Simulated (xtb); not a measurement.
xtb input:

```bash
xtb mol.xyz --gfn 2 --ohess tight --chrg -1 --uhf 0
```
mol.xyz:
```
9

C      1.29063847    -0.55810835    -0.37788038
C      0.31763188     0.04652738     0.39370490
C     -1.01239591     0.44184499    -0.00286413
O     -2.01680611    -0.29126060     0.73539695
H      1.04190974    -0.76542195    -1.42250730
H      2.23638672    -0.77026825     0.10274976
H      0.53899732     0.28573877     1.49304414
H     -1.20565055     0.15823951    -1.04696189
H     -1.23492569     1.47458208     0.14770878
```

Problem. Predict the final energy.

Solution. -13.14916 Eh (GFN2-xTB).

It need not be the lowest isomer of its formula. Whether it binds its extra electron was not tested at this geometry.
